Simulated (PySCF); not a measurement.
## Static response to an electric field

Compound: C7H10O.
Structure used (GFN2-xTB), in Å, numbered top down from 1:
```
atom  x, y, z in Å
C1     1.8728    1.5108    0.8077
C2     1.5866    0.3281    0.2972
C3     0.6900    0.1027   -0.8861
C4    -0.3518   -0.9410   -0.5813
C5    -0.2506   -2.1899   -1.0325
C6    -1.5217   -0.6012    0.2806
C7    -1.6778    0.8410    0.6874
O8    -2.3122   -1.4484    0.6317
H9     1.4670    2.4222    0.3980
H10    2.5332    1.6227    1.6504
H11    2.0097   -0.5718    0.7242
H12    1.3051   -0.2582   -1.7158
H13    0.2294    1.0433   -1.1903
H14   -1.0015   -2.9195   -0.7783
H15    0.5636   -2.5176   -1.6570
H16   -2.5416    0.9383    1.3398
H17   -1.8238    1.4629   -0.1937
H18   -0.7851    1.1820    1.2064
```

Level: PBE0/def2-SVPD (PySCF), static field, nuclei fixed, core orbitals frozen in the response. The polarisability tensor in these axes (au):

```
x    84.71   7.53  -3.60
y     7.53 101.11  14.91
z    -3.60  14.91  74.27
```

**Question.** Diagonalise the tensor; give its mean and Δα, where Δα² is half the sum of the squared differences of the eigenvalues.

**Answer.** Principal values 65.46, 85.62 and 109.01 au; mean 86.70 au = 12.85 Å³ = 14.29 × 10⁻⁴⁰ C²·m²/J; Δα = 37.75 au (44 % of the mean).

**Question.** What is the dipole moment, and where does it point?

**Answer.** (2.28, 1.74, -1.16) D, 3.10 D in size, pointing from the negative to the positive side. Measured along this direction, the outermost atoms are O8 at the negative end and H9 at the positive end.

**Question.** Along which axes do the principal values lie, and how far do the nuclei extend along each?

**Answer.** Largest value along (0.23, 0.90, 0.36), where the nuclei span 5.81 Å; middle along (0.92, -0.07, -0.39), 4.81 Å; least along (0.32, -0.42, 0.85), 2.91 Å. The response follows the extents in order.

**Question.** Rayleigh depolarisation ratio (linearly polarised light, static tensor)?

**Answer.** ρ = 3Δα²/(45ᾱ² + 4Δα²) = 4275.9/(338237 + 5701.2) = 0.0124.

**Question.** In a dilute gas of rigid molecules at 298 K, how does the orientational term μ²/3kT compare with the electronic polarisability?

**Answer.** In Gaussian units μ²/3kT = 77.64 Å³ against 12.85 Å³, a ratio of 6.04; the Debye molar polarisation (4π/3)N_A(α + μ²/3kT) is 228.3 cm³/mol, leaving out the vibrational part.

**Question.** What would n − 1 = 2πNα be for an ideal gas of these molecules at 273.15 K and 1 atm, electronic part alone?

**Answer.** N = p/kT = 2.6868 × 10¹⁹ cm⁻³, so n − 1 = 2π × N × 12.85 × 10⁻²⁴ cm³ = 2169 × 10⁻⁶ at long wavelengths.

Isolated species at its GFN2-xTB geometry (one conformer only).

The run behind these numbers computed excited states as well. Time: 52 s of wall time; peak memory 0.98 GiB. Hardware: one thread, Intel Xeon Platinum 8488C (x86_64), shared host with 192 logical CPUs at a one-minute load of 32.
